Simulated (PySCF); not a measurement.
Someone meant to run CAMB3LYP/6-31G run with PySCF on HBCl, charge +1, singlet, geometry from GFN2-xTB (a state made from the parent by changing its charge).

PySCF was given this input:
```python
from pyscf import gto, scf, dft

mol = gto.M(
    atom='''
B    -0.00000000   -0.00000000   -1.06806587
Cl    0.00000000    0.00000000    0.44524708
H    -0.00000000   -0.00000000   -2.22887096
''',
    basis='6-31g',
    charge=1,
    verbose=3,
)

mf = dft.RKS(mol)
mf.xc = 'camb3lyp'
mf.omega = 0.6236
mf.kernel()
```

What the program printed (banner, timings and long lists left out):

```
converged SCF energy = -485.197077598583
```

### Question
Find the mistake and give the fix.

### Answer
Omega was given in inverse ångström, but PySCF reads inverse bohr. The run ends without an error, but with the wrong result: -485.19708 Eh against -485.22928 Eh for the correct input (20.21 kcal/mol). Mend: drop the line or give bohr^-1.
```diff
 mf.xc = 'camb3lyp'
-mf.omega = 0.6236
 mf.kernel()
```
